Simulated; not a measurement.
Geometry (Å), basis aug-cc-pV(D+d)Z:
```xyz
6

C     -1.21975    -0.09660     0.10659
Si     0.60075     0.08458    -0.13028
H     -1.94892     0.22510    -0.62754
H     -1.64689    -0.53888     1.00271
H      1.29293    -1.23492    -0.11355
H      1.21090     0.94426     0.92286
```

Output of a run of the program:

```
WARN dft: RAYON_NUM_THREADS=1 ignored (pool sized by the plan → 1); use --threads N
Functional definition: HF
integrals: 0.16 GiB planned
920 factors; integrals over basis functions are off by at most 9.8e-4 eV
mean field: 0.22 GiB planned
mean field evaluation 1: about -8951.7489 eV, gradient 1.6e1 eV
mean field evaluation 2: about -8951.7490 eV, gradient 1.6e1 eV
mean field evaluation 4: about -8953.8834 eV, gradient 2.2e0 eV
mean field evaluation 8: about -8953.9680 eV, gradient 1.7e-3 eV
mean field evaluation 16: about -8953.9666 eV, gradient 2.3e-1 eV
mean field -8953.96796728 eV, -329.0522535801 hartree, gradient 2.5e-6 eV, S^2 2.012036; 0 other end points of the search recorded, 0 dependent functions left out
6 core orbitals not correlated
reference -8953.96796728 eV, -329.0522535801 hartree; 7, 5 occupied and 78, 80 virtual orbitals, 920 factors
densities: 0.85 GiB planned
second order -5.72846895 eV of doubles, -0.00000000 eV of singles
coupled cluster: 0.53 GiB planned
cycle   1  -6.51723125 eV  change   -7.9e-1 eV  update   6.6e-2
cycle   2  -6.80230780 eV  change   -2.9e-1 eV  update   2.5e-2
cycle   3  -6.82576396 eV  change   -2.3e-2 eV  update   9.4e-3
cycle   4  -6.82402638 eV  change    1.7e-3 eV  update   4.0e-3
cycle   5  -6.82422090 eV  change   -1.9e-4 eV  update   1.6e-3
cycle   6  -6.82444660 eV  change   -2.3e-4 eV  update   5.2e-4
cycle   7  -6.82453311 eV  change   -8.7e-5 eV  update   2.1e-4
cycle   8  -6.82456533 eV  change   -3.2e-5 eV  update   7.6e-5
cycle   9  -6.82455147 eV  change    1.4e-5 eV  update   3.0e-5
cycle  10  -6.82454773 eV  change    3.7e-6 eV  update   1.2e-5
cycle  11  -6.82454798 eV  change   -2.5e-7 eV  update   4.4e-6
cycle  12  -6.82454625 eV  change    1.7e-6 eV  update   1.5e-6
perturbative correction -0.18778781 eV, -0.0069010748 hartree
the calculation of the forces begins
Total energy: -8960.98030134 eV, -329.3099521037 hartree
Atom 0 at    -1.219752    -0.096605     0.106585 Å, force     0.055555     0.006513    -0.009297 eV/Å
Atom 1 at     0.600749     0.084576    -0.130284 Å, force     0.378834     0.059915    -0.095996 eV/Å
Atom 2 at    -1.948921     0.225098    -0.627544 Å, force    -0.350420     0.163745    -0.372027 eV/Å
Atom 3 at    -1.646892    -0.538876     1.002708 Å, force    -0.191212    -0.211977     0.430573 eV/Å
Atom 4 at     1.292929    -1.234916    -0.113555 Å, force     0.056562    -0.087211    -0.013777 eV/Å
Atom 5 at     1.210902     0.944262     0.922856 Å, force     0.050682     0.069015     0.060523 eV/Å
Dipole moment:    -0.147283    -0.014145     0.018086 e Å
```

Problem. Write an input that produces this run.

Solution. This is not unique; one that fits is 
```yaml
crystal:
  periodic: [false, false, false]
  atoms:
    - {symbol: C, position_ang: [-1.21975165, -0.09660467, 0.10658521]}
    - {symbol: Si, position_ang: [0.60074938, 0.08457571, -0.13028404]}
    - {symbol: H, position_ang: [-1.94892057, 0.22509842, -0.62754448]}
    - {symbol: H, position_ang: [-1.64689214, -0.53887639, 1.00270837]}
    - {symbol: H, position_ang: [1.29292919, -1.23491553, -0.11355452]}
    - {symbol: H, position_ang: [1.21090211, 0.94426164, 0.92285586]}
basis:
  gaussian:
    orbitals: aug-cc-pV_D+d_Z.json
magnetization: {spin_polarized: true, initial_magnetization: 2}
correlation: {method: ccsd_t, electrons: outside_noble_gas}
output: {forces: true}
``` A basis named .json is the Basis Set Exchange file of that set.

Keys are those of the program.
